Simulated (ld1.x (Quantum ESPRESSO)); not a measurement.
## Logarithmic derivatives: chromium (Cr), TM

| Property | Result |
| --- | --- |
| Element | chromium |
| Generator | ld1.x (Quantum ESPRESSO) 7.5 |
| Type | norm-conserving Troullier–Martins (Kleinman–Bylander form) |
| Functional | LDA (PZ) |
| Relativity | scalar-relativistic |
| Frozen core | [Ar] |
| Valence charge | 6 |
| Reference configuration | 3d5 4s1 4p0 |
| Partial waves | 4s (bound): rc 2.02 bohr; 3d (bound): rc 1.10 bohr; 4p (bound, empty): rc 2.12 bohr |
| Local potential | the p channel |
| Core correction | Bessel-smoothed model core inside 1.20 bohr |

The phase is arctan(r·u′/u) with u = r·R(r), unwrapped; energies in Ry, scanned from -2 to 5 Ry. A pole is an energy at which the radial function vanishes at the test radius. The pseudo phase is shifted by a multiple of π to meet the all-electron one at the reference energy, and phase errors are pseudo minus all-electron; the curves can meet again beyond the range given. Levels narrower than the energy grid can be missing from the lists of poles.

```json
{"channel": "s", "radius (bohr)": "2.29", "reference energy (Ry)": "-0.31", "poles, all-electron": "3.51", "poles, pseudo": "3.58", "unbroken range about the reference energy with phases within 0.05 rad": "the whole range", "phase error 1 Ry above the reference energy (rad)": "-0.001"}
{"channel": "p", "radius (bohr)": "2.29", "reference energy (Ry)": "-0.08", "poles, all-electron": "4.60", "poles, pseudo": "1.87", "unbroken range about the reference energy with phases within 0.05 rad": "below 0.5", "phase error 1 Ry above the reference energy (rad)": "-0.373"}
{"channel": "d", "radius (bohr)": "2.29", "reference energy (Ry)": "-0.23", "poles, all-electron": "0.15", "poles, pseudo": "0.22", "unbroken range about the reference energy with phases within 0.05 rad": "-0.4 to 0.4", "phase error 1 Ry above the reference energy (rad)": "+0.080"}
```

Note: ghost state, extra bound levels that the all-electron valence spectrum of the same l lacks: s at -373.4 eV. A true bound ghost makes a file unfit for plane-wave use.

Phases in the d channel:

```csv
E (Ry),all-electron,pseudo
-2.00,1.264,1.283
-1.52,1.211,1.236
-1.04,1.103,1.139
-0.56,0.679,0.735
-0.08,-1.313,-1.301
0.40,-1.694,-1.643
0.88,-1.836,-1.745
1.36,-1.969,-1.812
1.84,-2.171,-1.873
2.32,-2.594,-1.944
2.80,-3.431,-2.037
3.28,-4.076,-2.176
3.76,-4.355,-2.405
4.24,-4.493,-2.806
4.72,-4.575,-3.378
```

Cost: the run behind this needed 1.6 s (wall time) on one thread (processor not recorded).
